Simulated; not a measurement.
Input for the program: SC-NEVPT2 on CASSCF(4,3)/def2-SVP on H5InO (SMILES O.[InH3]), a point of a bond scan (R = 2.605 Å). Elements past Kr take the def2 small-core potentials; no spin–orbit coupling.

Input:
```yaml
crystal:
  periodic: [false, false, false]
  atoms:
    - {symbol: In, position_ang: [-0.36095221, 0.17309919, -0.05440383]}
    - {symbol: H, position_ang: [-0.82083159, 0.51181412, 1.57891590]}
    - {symbol: H, position_ang: [0.36856977, 1.41742178, -1.02914216]}
    - {symbol: H, position_ang: [-0.94566902, -1.26456799, -0.84299448]}
    - {symbol: O, position_ang: [1.83588546, -0.87356374, 0.37552369]}
    - {symbol: H, position_ang: [3.73286229, 0.44355080, -0.82930101]}
    - {symbol: H, position_ang: [1.85903622, -1.77227471, 0.02552668]}
basis:
  gaussian:
    orbitals: def2-SVP
    pivot_positions_ang: [[-0.36095221, 0.17309919, -0.05440383], [-0.82083159, 0.51181412, 1.57891590], [0.36856977, 1.41742178, -1.02914216], [-0.94566902, -1.26456799, -0.84299448], [1.83588546, -0.87356374, 0.37552369], [3.73286229, 0.44355080, -0.82930101], [1.85903622, -1.77227471, 0.02552668]]
magnetization: {spin_polarized: false}
correlation: {method: sc_nevpt2, electrons: outside_noble_gas, active_space: {window: {electrons: 4, orbitals: 3}}}
output: {orbitals: {seedname: ./end}}
```

It printed:

```
WARN dft: RAYON_NUM_THREADS=1 ignored (pool sized by the plan → 1); use --threads N
Functional definition: HF
integrals: 0.02 GiB planned
776 factors; integrals over basis functions are off by at most 3.2e-4 eV
mean field: 0.14 GiB planned
mean field evaluation 1: about -7248.1342 eV, gradient 4.2e1 eV
mean field evaluation 2: about -7248.1793 eV, gradient 4.2e1 eV
mean field evaluation 4: about -7253.1061 eV, gradient 9.2e0 eV
mean field evaluation 8: about -7253.7660 eV, gradient 2.8e-1 eV
mean field evaluation 16: about -7253.7729 eV, gradient 1.6e-6 eV
mean field evaluation 32: about -7251.2640 eV, gradient 8.5e0 eV
mean field -7253.77291502 eV, -266.5712378432 hartree, gradient 2.7e-6 eV, S^2 0.000000; 2 other end points of the search recorded, 0 dependent functions left out; unrestricted orbitals would lower it
reference -7253.77291502 eV, -266.5712378432 hartree; 17, 17 occupied and 48, 48 virtual orbitals, 776 factors
configuration interaction: 0.17 GiB planned
configuration interaction: 0.00 GiB planned
state -7258.35907946 eV, -266.7397762775 hartree
state -7258.35907946 eV, -266.7397762775 hartree; corrected -7264.54095597 eV, -266.9669560493 hartree
WARN: 1 active orbitals are nearly empty or full. The corrections depend on them more than the energy does, and are more stable in an active space without them
Total energy: -7264.54095597 eV, -266.9669560493 hartree
```

Self-consistency was reached.

Warnings raised: idle orbitals.

Cost: about 3 core-seconds (a rough figure).
